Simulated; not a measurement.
Consider the formal exchange of groups at a B–C bond: `BCC(Cl)Cl` + `C[SiH2]S[SiH3]` → `BC[SiH2]S[SiH3]` + `CC(Cl)Cl`.

Gas-phase electronic energies from the program, PBE0-D4/def2-TZVP geometries. CBS: MP2 limit from def2 TZ/QZ plus the TZ coupled-cluster correction, frozen cores. DFT in def2-TZVPP. One conformer a species, not always the lowest.

Is it downhill or uphill in electronic energy at CCSD(T)/CBS, and by how much? (An estimate is asked.)

Computed: Downhill: ΔE = -16.5 kJ/mol.

What do these levels give: PBE0-D4, B2PLYP, PBE0, MP2/def2-TZVPP, HF/CBS(def2), CCSD/CBS(def2)? (Best estimate.)

Computed: PBE0-D4 -19.6, B2PLYP -10.9, PBE0 -15.2, MP2/def2-TZVPP -17.9, HF/CBS(def2) 2.0, CCSD/CBS(def2) -13.3 kJ/mol.

Largest T1 diagnostic among the species: 0.012.

In def2-TZVPP, CCSD(T) changes the Hartree–Fock value by −17.7 kJ/mol (the triples alone add −3.1 kJ/mol) and MP2 changes it by −19.7 kJ/mol. The D4 term adds −8.1 kJ/mol with B3LYP and −4.3 kJ/mol with PBE0; it sums over pairs of atoms, weighted by their polarisabilities, and B3LYP, whose exchange is more repulsive, gets the larger term.

B3LYP here is the variant with VWN-RPA as its local correlation; programs differ in this.

Wall times of runs on species here (8 to 14 atoms): PBE0-D4/def2-TZVPP single point (4 runs), 1.2 to 6 s each; PBE0-D4/def2-TZVP vibrational analysis (3 runs), 55 s to 2.4 min each. They ran on 2 to 4 threads of various AMD EPYC and Arm Neoverse processors. The hosts were shared, and the program was a development build.
